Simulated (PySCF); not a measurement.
CH₇FO₂Si₂, SMILES O[Si](O)(F)C[SiH3]. Atoms are numbered in the order given.

```xyz
13

O      1.6023     1.3316     1.0458
Si     0.6528     0.4761    -0.0071
O      1.2883    -1.0371    -0.1405
F      0.7336     1.2506    -1.4397
C     -1.1280     0.3019     0.4647
Si    -1.9020    -1.3811     0.0643
H      1.6022     2.2928     0.9706
H      2.2453    -1.1204    -0.2249
H     -1.2294     0.4768     1.5492
H     -1.7087     1.0888    -0.0456
H     -1.3144    -2.4451     0.9228
H     -3.3720    -1.3215     0.3242
H     -1.6936    -1.7238    -1.3707
```
Charge 0, spin multiplicity 1.

The structure is a stationary point at B3LYP-D3(BJ)/def2-SVP. The structure was generated by enumeration, and PubChem lists no compound with its InChIKey, so it may never have been made. One conformer was computed; it need not be the lowest.

These are ωB97X/def2-TZVP in PySCF values and carry that method's errors.

ESP charges are fitted to the potential on shells at 1.4 to 2.0 van der Waals radii. Atomic charges (e):

```csv
atom,IAO,Mulliken,Löwdin,meta-Löwdin,ESP fit
O1,-0.81,-0.55,-0.11,-0.76,-0.72
Si2,1.69,0.84,-0.13,1.54,0.98
O3,-0.80,-0.54,-0.09,-0.75,-0.71
F4,-0.55,-0.33,-0.01,-0.52,-0.36
C5,-0.91,-0.52,-0.49,-0.75,-0.39
Si6,0.68,0.24,0.26,0.54,0.35
H7,0.38,0.34,0.18,0.36,0.43
H8,0.38,0.34,0.19,0.36,0.46
H9,0.17,0.15,0.16,0.15,0.12
H10,0.17,0.15,0.16,0.14,0.11
H11,-0.13,-0.03,-0.04,-0.10,-0.08
H12,-0.14,-0.05,-0.04,-0.11,-0.11
H13,-0.13,-0.03,-0.04,-0.10,-0.08
```

Computed Mayer and Wiberg (Löwdin basis) orders of the bonds:
```csv
bond,Mayer,Wiberg
O1–Si2,1.19,1.64
Si2–O3,1.21,1.65
Si2–F4,1.08,1.64
Si2–C5,1.00,1.14
C5–Si6,0.94,1.18
O1–H7,0.87,1.02
O3–H8,0.87,1.01
C5–H9,0.92,0.83
C5–H10,0.93,0.83
Si6–H11,0.97,0.96
Si6–H12,0.97,0.95
Si6–H13,0.97,0.95
```
